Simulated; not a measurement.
All-electron atom: Md75+ in [Ar] 3d8 (the NIST ground configuration). Calculated with a radial shooting solver on a logarithmic mesh with Libxc functionals: non-relativistic Kohn-Sham, PBE, spin-polarised, spherical densities, point nucleus; open shells are filled with parallel spins first (spin-orbit coupling, left out, can overturn this in heavy ions); relativity is left out, which matters for an element this heavy.

Normalised radial functions P(r) = r R(r), r in bohr:

r,3s up
0.00165,0.4780
0.002048,0.5685
0.002541,0.6689
0.003179,0.7798
0.003946,0.8873
0.004897,0.9850
0.006078,1.0576
0.007543,1.0838
0.009437,1.0326
0.01171,0.8757
0.01454,0.5851
0.01804,0.1476
0.02257,-0.4391
0.02801,-1.0555
0.03477,-1.5752
0.04315,-1.7956
0.05398,-1.4925
0.067,-0.5967
0.08315,0.7396
0.1032,2.0914
0.1291,2.9304
0.1602,2.8602
0.1989,2.0791
0.2468,1.1095
0.3088,0.3981
0.3832,0.0962
0.4756,0.0139

3s up: eigenvalue -10511.6 eV, 2 radial nodes at r = 0.0192, 0.0742 bohr, <r> = 0.149 bohr, 90 % of the charge inside 0.215 bohr.

Run time: the run behind this needed 0.1 s of wall time on one thread (processor not recorded).
